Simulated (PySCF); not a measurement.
Spectra and structures to be paired. Method: TDDFT B3LYP/def2-SVPD, vertical, gas phase, core orbitals frozen in the response in PySCF 2.14.0, density-fitted response routines. Geometries: GFN2-xTB; one conformer of each isolated species. Triplets are in the Tamm–Dancoff approximation.

A. `N#C[C@H]1CCN([SiH3])C1`
B. `OC(F)(F)F`
C. `C=C/N=C\C(=O)O`
D. `COCCCCl`
E. `CN(CCN)[SiH2]S`

Lowest singlet levels (six at most, fewer where fewer were computed) with oscillator strengths:

1. 5.15 eV (f 0.011); 5.28 eV (f 0.002); 5.61 eV (f 0.016); 5.83 eV (f 0.014); 5.97 eV (f 0.007); 6.04 eV (f 0.017); T1 5.09 eV
2. 6.81 eV (f 0.022); 7.00 eV (f 0.001); 7.34 eV (f 0.004); 7.36 eV (f 0.008); 7.43 eV (f 0.001); 7.64 eV (f 0.017); T1 6.61 eV
3. 8.89 eV (f 0.015); 10.17 eV (f 0.016); 10.41 eV (f 0.000); 10.83 eV (f 0.000); 11.14 eV (f 0.028); 11.26 eV (f 0.029); T1 8.53 eV
4. 3.14 eV (f 0.030); 4.52 eV (f 0.120); 4.96 eV (f 0.137); 6.13 eV (f 0.138); 6.25 eV (f 0.072); 6.31 eV (f 0.011); T1 2.31 eV
5. 5.38 eV (f 0.010); 6.04 eV (f 0.005); 6.22 eV (f 0.013); 6.41 eV (f 0.018); 6.58 eV (f 0.004); 6.71 eV (f 0.069); T1 5.25 eV

Question: Match each spectrum to its molecule.

Answer: 1 = E, 2 = D, 3 = B, 4 = C, 5 = A.
- A: S1 at 5.38 eV, HOMO→LUMO (97%); Löwdin shares by element: HOMO nitrogen 54% or more, carbon 16% or more, silicon 8% (atoms not listed hold the other 22%); LUMO silicon 22%, carbon 20% or more (atoms not listed hold the other 57%); HOMO -6.63 and LUMO -0.25 eV.
- B: S1 at 8.89 eV, HOMO→LUMO (98%); Löwdin shares by element: HOMO oxygen 67%, fluorine 25% or more; LUMO oxygen 36%, hydrogen 31%, carbon 18%, fluorine 6% or more; HOMO -10.58 and LUMO -0.36 eV; point group Cs, 2 of its 6 listed states under f = 0.0005.
- C: S1 at 3.14 eV, HOMO→LUMO (85%), HOMO-1→LUMO (14%); Löwdin shares by element: HOMO carbon 50% or more, nitrogen 30% (atoms not listed hold the other 21%); LUMO carbon 48% or more, nitrogen 23% (atoms not listed hold the other 29%); HOMO -6.87 and LUMO -2.70 eV.
- D: S1 at 6.81 eV, HOMO→LUMO (53%), HOMO→LUMO+1 (43%); Löwdin shares by element: HOMO oxygen 58%, carbon 19% or more, hydrogen 5% or more (atoms not listed hold the other 19%); LUMO (one of a set within 0.03 eV) chlorine 38%, carbon 30% or more (atoms not listed hold the other 32%); HOMO -7.36 and LUMO 0.42 eV.
- E: S1 at 5.15 eV, HOMO-1→LUMO (58%), HOMO→LUMO (40%); Löwdin shares by element: HOMO sulfur 66%, hydrogen 11% or more, silicon 10%; LUMO hydrogen 28% or more, carbon 14% or more, nitrogen 9% or more (atoms not listed hold the other 48%); HOMO -6.04 and LUMO -0.15 eV.

Timing: 5 timed runs behind this (TDDFT B3LYP/def2-SVPD; inputs of 6 to 19 atoms) took 7.6 s to 1.8 min of wall time each (median 29 s), on one thread of Intel Xeon at 2.5 GHz (where recorded). Some hosts were shared with other jobs.
